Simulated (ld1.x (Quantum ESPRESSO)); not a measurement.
## Building the TM potential for Am (PBE, non-relativistic).

Input for ld1.x (Quantum ESPRESSO) 7.5:

```
&input
   title='Am', zed=95., rel=0, dft='PBE', iswitch=3,
   config='[Rn] 5f7 6d0 7s1.5 7p0.5',
   nld=4, rlderiv=3.35, eminld=-4.0, emaxld=5.0, deld=0.02
 /
 &inputp
   pseudotype=2, tm=.true., lloc=-2, rcloc=1.05,
   nlcc=.true., new_core_ps=.true.,
   file_pseudopw='Am.UPF', file_wfcaegen='ae.wfc', file_wfcncgen='nc.wfc', file_beta='beta', file_chi='chi'
 /
4
7S  1  0   1.50   0.00  3.10  3.10  0.0
6P  2  1   6.00   0.00  2.20  2.20  0.0
6D  3  2   0.00   0.00  2.20  2.20  0.0
5F  4  3   7.00   0.00  0.35  0.35  0.0
 &test
   configts(1)='5f7 6p6 6d0 7s1.5 7p0.5'
 /
```

Command:

```bash
ld1.x < Am.in > Am.out
```

Output (shortened: banner, matrices, multipoles, cross overlaps and the repeated all-electron block are left out):

```
[... start of the log left out ...]
      Integrated core pseudo-charge :  32.65

      Wfc   7S  rcut= 3.068  Using Troullier-Martins method

      Wfc   6P  rcut= 2.217  Using Troullier-Martins method

      Wfc   6D  rcut= 2.217  Using Troullier-Martins method

      Wfc   5F  rcut= 0.349  Using Troullier-Martins method

       Warning: n=4, l=3 expected 0 nodes, found 1
       Setting wfc to zero for this iteration
       (This warning will only be printed once per wavefunction)

       Warning: n=3, l=1 expected 1 nodes, found 2
       Setting wfc to zero for this iteration
       (This warning will only be printed once per wavefunction)

     ------------------- End of pseudopotential generation -------------------

     Computing logarithmic derivative in   3.36993

       Warning: n=2, l=1 expected 0 nodes, found 1
       Setting wfc to zero for this iteration
       (This warning will only be printed once per wavefunction)

       Warning: n=1, l=0 expected 0 nodes, found 2
       Setting wfc to zero for this iteration
       (This warning will only be printed once per wavefunction)

 %%%%%%%%%%%%%%%%%%%%%%%%%%%%%%%%%%%%%%%%%%%%%%%%%%%%%%%%%%%%%%%%%%%%%%%%%%%%%%
     Error in routine run_pseudo (1):
     Errors in PS-KS equation
 %%%%%%%%%%%%%%%%%%%%%%%%%%%%%%%%%%%%%%%%%%%%%%%%%%%%%%%%%%%%%%%%%%%%%%%%%%%%%%

     stopping ...
```

The run stopped because the pseudo-atom solver did not find the valence states with the expected number of nodes, which is the usual sign of a ghost state.

The run took about 0.61 s on one core of a shared server CPU.
